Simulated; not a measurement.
Consider the formal exchange of groups at the Se–Si bond: `CO[SiH](C)[SeH]` + `CBC` → `CB(C)[SeH]` + `CO[SiH2]C`.

Calculated with an electronic-structure code (gas phase, PBE0-D4/def2-TZVP geometries, no zero-point term in ΔE). CCSD(T)/CBS is the MP2 limit (def2-TZVPP, def2-QZVPP) plus CCSD(T) − MP2 in def2-TZVPP, frozen cores. DFT in def2-TZVPP. B3LYP here is the variant with VWN-RPA as its local correlation; programs differ in this. For Se outer-core shells are correlated without core-valence functions, which leaves a few kJ/mol of doubt a bond. Scalar relativity is left out up to krypton. One conformer a species, not always the lowest.

| level | ΔE (kJ/mol) | difference from CCSD(T)/CBS |
| --- | --- | --- |
| PBE-D4 | -11.2 | -0.3 |
| r2SCAN-D4 | -10.0 | 0.9 |
| PBE0-D4 | -9.1 | 1.8 |
| B3LYP-D4 | -8.7 | 2.2 |
| ωB97X-V | -8.5 | 2.4 |
| ωB97M-V | -6.9 | 4.0 |
| B2PLYP | -11.5 | -0.6 |
| PBE | -11.9 | -1.0 |
| r2SCAN | -10.2 | 0.7 |
| PBE0 | -9.9 | 1.0 |
| B3LYP | -9.7 | 1.2 |
| HF/def2-TZVPP | -5.5 | 5.4 |
| MP2/def2-TZVPP | -14.9 | -4.0 |
| SCS-MP2/def2-TZVPP | -14.5 | -3.6 |
| CCSD/def2-TZVPP | -14.1 | -3.2 |
| CCSD(T)/def2-TZVPP | -15.7 | -4.8 |
| HF/def2-QZVPP | -4.9 | 6.0 |
| MP2/def2-QZVPP | -12.0 | -1.1 |
| SCS-MP2/def2-QZVPP | -11.7 | -0.8 |
| HF/CBS(def2) | -4.8 | 6.1 |
| MP2/CBS(def2) | -10.2 | 0.7 |
| CCSD/CBS(def2) | -9.3 | 1.6 |
| CCSD(T)/CBS | -10.9 | 0 |

Largest T1 diagnostic among the species: 0.011.

In def2-TZVPP, CCSD(T) changes the Hartree–Fock value by −10.2 kJ/mol (the triples alone add −1.6 kJ/mol) and MP2 changes it by −9.5 kJ/mol.

CCSD(T)/CBS has its own doubt, a few kJ/mol and more with outer-core shells, so smaller differences from it don't rank the levels.

Wall times of runs on species here (10 to 13 atoms): PBE-D4/def2-TZVPP single point (4 runs), 2 to 2.5 s each on 2 to 4 threads, plus one NVIDIA H100 GPU for one of the runs; PBE0-D4/def2-TZVP vibrational analysis (3 runs), 88 s to 1.9 min each on 2 to 4 threads. They ran on AMD EPYC 7R13 or Arm Neoverse V2 (where recorded). Some hosts and some GPUs were shared, and the program was a development build.
